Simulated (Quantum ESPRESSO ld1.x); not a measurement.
Results of a calculation; reference values are marked as such.
All-electron atom: Cf95+ in [He] 2s1.

Level of theory: scalar-relativistic Kohn-Sham, LDA (Slater exchange, Perdew-Zunger correlation), spin-polarised, spherical densities, point nucleus; open shells are filled with parallel spins first (ld1.x of Quantum ESPRESSO 7.5).

Energy parts (eV):
part                     energy
total                 -343841.0
kinetic                486422.0
electron-nucleus      -834003.9
Hartree                  5930.0
exchange-correlation    -2189.1

Orbitals (lengths in bohr, moments of r in powers of bohr; r(max) is where P^2 peaks):
[
 {"orbital": "1s up", "occ.": "1", "eigenvalue (eV)": "-150134", "<r^4>": "1.353e-07", "r(max)": "0.0072", "<r>": "0.01232", "<1/r>": "139.3"},
 {"orbital": "1s down", "occ.": "1", "eigenvalue (eV)": "-150087", "<r^4>": "1.351e-07", "r(max)": "0.0072", "<r>": "0.01232", "<1/r>": "139.3"},
 {"orbital": "2s up", "occ.": "1", "eigenvalue (eV)": "-38417.1", "<r^4>": "0.00001550", "r(max)": "0.043", "<r>": "0.05009", "<1/r>": "34.14"},
 {"orbital": "2s down", "occ.": "0", "eigenvalue (eV)": "-38252.9", "<r^4>": "0.00001556", "r(max)": "0.043", "<r>": "0.05011", "<1/r>": "34.13"},
 {"orbital": "2p up", "occ.": "0", "eigenvalue (eV)": "-33590.9", "<r^4>": "0.00001413", "r(max)": "0.037", "<r>": "0.04694", "<1/r>": "27.36"},
 {"orbital": "2p down", "occ.": "0", "eigenvalue (eV)": "-33439.3", "<r^4>": "0.00001418", "r(max)": "0.037", "<r>": "0.04694", "<1/r>": "27.37"},
 {"orbital": "3s up", "occ.": "0", "eigenvalue (eV)": "-16221.7", "<r^4>": "0.0003869", "r(max)": "0.113", "<r>": "0.1190", "<1/r>": "13.92"},
 {"orbital": "3s down", "occ.": "0", "eigenvalue (eV)": "-16167.8", "<r^4>": "0.0003909", "r(max)": "0.114", "<r>": "0.1193", "<1/r>": "13.87"},
 {"orbital": "3d up", "occ.": "0", "eigenvalue (eV)": "-14104.2", "<r^4>": "0.0002663", "r(max)": "0.090", "<r>": "0.1054", "<1/r>": "11.14"},
 {"orbital": "3d down", "occ.": "0", "eigenvalue (eV)": "-14019.7", "<r^4>": "0.0002725", "r(max)": "0.091", "<r>": "0.1061", "<1/r>": "11.08"}
]

The highest occupied level is 2s up at -38417 eV. The density falls to 0.001 e/bohr^3 at r = 0.20 bohr.

The calculation behind this took 0.67 s (wall time) on one thread (processor not recorded).
